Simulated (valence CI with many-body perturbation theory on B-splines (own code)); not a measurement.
Rn⁴⁺: calculated level list

Level of theory: relativistic CI+MBPT: four valence electrons over a frozen Dirac-Fock core [Xe] 4f14 5d10, a basis of 11 s, 11 p, 10 d, 8 f, 5 g, 2 h functions for each j, with the one-electron correlation potential Σ1, the two-electron term Σ2, the three-electron term Σ3, Breit, model QED; selected CI, second order for the rest, scaled by the run's own slope (own B-spline code, finite nucleus).

No measured spectrum was set against this ion. As an estimate, levels hold to about 250 cm⁻¹ or 0.2 % of their energy and the worst to 1 %, as in measured heavy ions of charge 2 to 7; those with d or f electrons hold less well. Among the levels kept, up to 280 cm⁻¹ of a level comes from second order outside the variational space, and about a tenth of that is noise between levels of different J, which matters for small intervals. The list stops below the first excitations out of the core.

Levels 46 to 51 of 51, with energies above the lowest level, (6s^2 6p1/2^2) J=0. "Leading %" is the weight of the configuration and term that name the level; weights of strongly mixed levels are sums over their largest components and can fall short. In the jj column 3d3/2^4 stands for four electrons in 3d with j = 3/2.

| No. | Configuration | Term | J | E (cm⁻¹) | Leading % | g | Second component | Leading jj |
| --- | --- | --- | --- | --- | --- | --- | --- | --- |
| 46 | 5f6s²6p | ¹D | 2 | 250310 | 71 | 1.012 | 15 % 5f6s²6p ³D | 5f7/2 6s^2 6p3/2 (87 %) |
| 47 | 6s6p³ | ¹P° | 1 | 253780 | 45 | 1.155 | 20 % 6s6p³ ³S° | 6s 6p3/2^3 (72 %) |
| 48 | 6s²6p7p | ³P | 1 | 268000 | 46 | 1.326 | 22 % 6s²6p7p ¹P | 6s^2 6p3/2 7p1/2 (91 %) |
| 49 | 6s²6p7p | ³D | 2 | 268600 | 41 | 1.204 | 28 % 6s²6p7p ¹D | 6s^2 6p3/2 7p1/2 (93 %) |
| 50 | 6s6p²6d | ⁵F | 1 | 271220 | 62 | 0.312 | 20 % 6s6p²6d ³D | 6s 6p1/2^2 6d3/2 (82 %) |
| 51 | 6s6p²6d | ⁵F | 2 | 272810 | 36 | 1.211 | 16 % 6s6p²6d ⁵D | 6s 6p1/2^2 6d3/2 (72 %) |

Run time: the run behind this took 3.7 min of wall time on one thread of Intel Xeon at 2.3 GHz. The host was shared with other jobs.
